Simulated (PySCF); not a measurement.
Magnetisability: `C[C@@H]1C=C[C@]1(C)Br`, C$_{6}$H$_{9}$Br

Geometry:
```csv
atom,x (Å),y (Å),z (Å)
C1,-1.320,1.079,1.067
C2,-0.235,0.765,0.054
C3,-0.704,0.504,-1.358
C4,-0.264,-0.750,-1.395
C5,0.323,-0.694,-0.015
C6,1.824,-0.852,0.102
Br7,-0.527,-1.962,1.241
H8,-0.934,0.992,2.080
H9,-2.161,0.399,0.956
H10,-1.677,2.096,0.916
H11,0.569,1.504,0.129
H12,-1.216,1.139,-2.057
H13,-0.279,-1.544,-2.118
H14,2.119,-1.873,-0.132
H15,2.154,-0.619,1.113
H16,2.320,-0.177,-0.595
```

Method: PySCF 2.14.0, GIAO PBE0/6-311G** magnetisability, rotational g tensor and spin-rotation constants, non-relativistic, gas phase. Geometry: GFN2-xTB.

The calculation is non-relativistic, which matters for the atoms heavier than Zn.

(1) What are the magnetisability and the molar susceptibility?

(2) Split it along the inertial axes a, b, c into diamagnetic and paramagnetic parts about the centre of mass, with the quadrupole moment.

(3) And the rotational g tensor?

## Answers

(1) Isotropic -1428 × 10⁻³⁰ J/T², or -86.0 × 10⁻⁶ cm³/mol; principal values -1544, -1406, -1333 × 10⁻³⁰ J/T², anisotropy 185 × 10⁻³⁰ J/T² (root of half the summed squared differences of the principal values). The susceptibility is in cgs units.

(2) 
| axis | χ (10⁻⁶ cm³/mol) | diamagnetic (10⁻⁶ cm³/mol) | paramagnetic (10⁻⁶ cm³/mol) | summed x² of all electrons (Å²) | quadrupole Θ (D Å) |
| --- | --- | --- | --- | --- | --- |
| a | -87.6 | -607.3 | 519.7 | 159.6 | +0.16 |
| b | -86.6 | -894.4 | 807.7 | 92.0 | +0.07 |
| c | -83.7 | -1067.4 | 983.7 | 51.2 | -0.23 |

Anisotropies 2χaa − χbb − χcc = -4.9 and 2χbb − χaa − χcc = -1.9 × 10⁻⁶ cm³/mol. Θ is traceless in Buckingham's convention.

(3) 
| axis | rotational constant (GHz) | g | nuclear part | electronic part |
| --- | --- | --- | --- | --- |
| a | 2.6079 | -0.0107 | 0.6260 | -0.6367 |
| b | 1.4415 | -0.0066 | 0.5404 | -0.5470 |
| c | 1.2098 | -0.0071 | 0.5521 | -0.5591 |

Asymmetric top; isotopes 79Br, 12C, 1H; no vibrational averaging.

The PySCF run behind this (16 atoms in its input) took 63 s (wall time) on one thread of Arm Neoverse N1, with a peak memory of 1 GiB. The host was shared with other jobs.
